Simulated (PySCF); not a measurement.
## J couplings in C₆H₉F

Bonds (- single, = double, # triple, : aromatic): C1-C2, C2-C3, C3-F4, C3-C5, C5=C6, C6-C7, C7-C5. C1 carries H8, H9, H10; C2 carries H11, H12; C3 carries H13; C6 carries H14; C7 carries H15, H16. Stereochemistry as in CC[C@H](F)C1=CC1. H11, H15 are pro-R; H12, H16 are pro-S.

Couplings: B3LYP/pcJ-1 (spin–dipole term only in couplings to heteroatoms) in PySCF 2.14.0 with density-fitted response routines, geometry PBE0-D3(BJ)/def2-SVP; gas phase, one conformer, non-relativistic. Couplings are averaged over pairs made equivalent by symmetry, fast rotation or ring inversion, so a value needn't be that of the named pair in this geometry, while other rotamers aren't included; one pair stands for each set, and the list holds a selection of those of at least 0.8 Hz over up to four bonds. One-bond C–F couplings come out tens of Hz too large with common functionals.

Isotopes: $^{13}$C, $^{1}$H, $^{19}$F.

```tsv
pair	bonds	J (Hz)
C1, C2	1	36.6
C1, H8	1	?
C2, C3	1	39.8
C2, H11	1	?
C2, H12	1	135.3
C3, F4	1	?
C3, C5	1	69.7
C3, H13	1	154.7
C5, C6	1	67.8
C5, C7	1	10.4
C6, C7	1	?
C6, H14	1	?
C7, H15	1	173.5
C7, H16	1	?
C2, F4	2	21.1
C2, H8	2	?
C3, H11	2	-7.0
C3, H12	2	-6.2
C5, H13	2	-5.8
C6, H16	2	?
C3, H14	3	1.9
F4, C6	3	7.9
F4, C7	3	9.0
F4, H12	3	3.5
H12, H13	3	13.1
C2, H14	4	-1.8
```

Task: Estimate the withheld couplings, with signs.

Result: 
- $^{1}J$(C1,H8) = 133.0 Hz (bond length 1.100 Å, sp3 carbon)
- $^{1}J$(C2,H11) = 134.7 Hz (bond length 1.102 Å, sp3 carbon)
- $^{1}J$(C3,F4) = -238.0 Hz (bond length 1.378 Å)
- $^{1}J$(C6,C7) = 13.7 Hz (bond length 1.499 Å)
- $^{1}J$(C6,H14) = 245.3 Hz (bond length 1.086 Å, sp2 carbon)
- $^{1}J$(C7,H16) = 174.9 Hz (bond length 1.103 Å, sp3 carbon)
- $^{2}J$(C2,H8) = -3.6 Hz
- $^{2}J$(C6,H16) = -1.1 Hz (angle at C7 120°)

Cost: the B3LYP/pcJ-1 indirect spin-spin coupling run behind this (16 atoms in its input) took 1.7 min of wall time on one thread (processor not recorded).
